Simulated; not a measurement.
Po V, 80 electrons, occupied as [Xe] 4f14 5d10 5f2 (not the ground configuration). All-electron calculation, Dirac Kohn-Sham, PBE, spin-unpolarised, spherical densities, point nucleus; open shells are shared between the two j in proportion to 2j + 1. Program: a radial shooting solver on a logarithmic mesh with Libxc functionals.

Radial electron density D(r) = 4 pi r^2 rho(r):

r (bohr),D(r) (e/bohr)
0.001735,30.50
0.002352,44.42
0.003162,61.83
0.004285,82.72
0.005807,103.7
0.007871,119.6
0.01067,124.7
0.01446,118.2
0.01959,110.2
0.02655,117.8
0.03599,143.7
0.04877,158.7
0.0661,140.0
0.08887,126.7
0.1204,147.4
0.1632,134.3
0.2212,89.79
0.2998,98.20
0.4063,90.65
0.5507,45.98
0.7463,29.11
1.011,22.24
1.371,10.29
1.843,3.149
2.498,0.9874
3.385,0.4053
4.588,0.1008
6.218,0.008737
8.426,0.0001648

D(r) has 4 maxima, at r = 0.0103, 0.0480, 0.133, 0.338 bohr, and minima at 0.0206, 0.0847, 0.242 bohr, inside which lie 2.04, 10.97, 30.15 electrons.

Run time: the run behind this took 0.29 s of wall time on one thread of Arm Neoverse N1. The host was shared, so the time is rough.
